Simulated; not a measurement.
Reaction (ligand exchange at the Nb–C bond): `[CH3][Nb](=[O])([OH])[OH]` + H–F → `[O]=[Nb]([OH])([OH])[F]` + CH₄

Isolated molecules relaxed with PBE0-D4/def2-TZVP; ΔE leaves out vibrations. CCSD(T)/CBS adds triple-zeta CCSD(T) − MP2 to the extrapolated MP2 energy (def2 sets, frozen cores). This one scheme is used for every species. DFT in def2-TZVPP. B3LYP here is the variant with VWN-RPA as its local correlation; programs differ in this. HSE06 is defined as in plane-wave codes. Elements past krypton have def2 core potentials. For Nb outer-core shells are correlated without core-valence functions, which leaves a few kJ/mol of doubt a bond. One conformer a species, not always the lowest.

| level | ΔE (kJ/mol) | difference from CCSD(T)/CBS |
| --- | --- | --- |
| revPBE-D4 | -188.6 | -11.9 |
| r2SCAN-D4 | -198.3 | -21.6 |
| HSE06-D4 | -184.7 | -8.0 |
| ωB97M-V | -190.4 | -13.7 |
| B3LYP | -199.6 | -22.9 |
| HF/def2-SVP | -212.0 | -35.3 |
| CCSD/def2-SVP | -202.2 | -25.5 |
| CCSD(T)/def2-SVP | -202.5 | -25.8 |
| CCSD(T)/def2-TZVPP | -179.9 | -3.2 |
| SCS-MP2/def2-QZVPP | -183.7 | -7.0 |
| CCSD(T)/CBS | -176.7 | 0 |

Largest T1 diagnostic among the species: 0.022, so the coupled-cluster value is less sure than usual.

The D4 term adds +5.9 kJ/mol with B3LYP and +3.4 kJ/mol with PBE0; it sums over pairs of atoms, weighted by their polarisabilities, and B3LYP, whose exchange is more repulsive, gets the larger term. At CCSD(T), def2-SVP lies −25.8 kJ/mol from the extrapolated value and def2-TZVPP −3.2 kJ/mol. From r2SCAN to r2SCAN0 (25 % exact exchange), in def2-TZVPP and without D4, ΔE moves by +6.9 kJ/mol.

CCSD(T)/CBS has its own doubt, a few kJ/mol and more with outer-core shells, so smaller differences from it don't rank the levels.

Wall-clock times of runs on species here (2 to 10 atoms): revPBE-D4/def2-TZVPP single point (4 runs), 0.15 to 2.3 s each; PBE0-D4/def2-TZVPP single point (4 runs), 0.15 to 3.3 s each; B97M-V/def2-TZVPP single point (4 runs), 0.45 to 12 s each; CCSD(T)/def2-SVP single point (4 runs), 0.15 to 15 s each; PBE0-D4/def2-TZVP relaxation (4 runs), 0.76 s to 2.6 min each; PBE0-D4/def2-TZVP vibrational analysis (4 runs), 1.2 s to 2.3 min each. They ran on 2 to 4 threads of Arm Neoverse V1 (where recorded). Some hosts were shared, so the times are rough. The program was a development build.
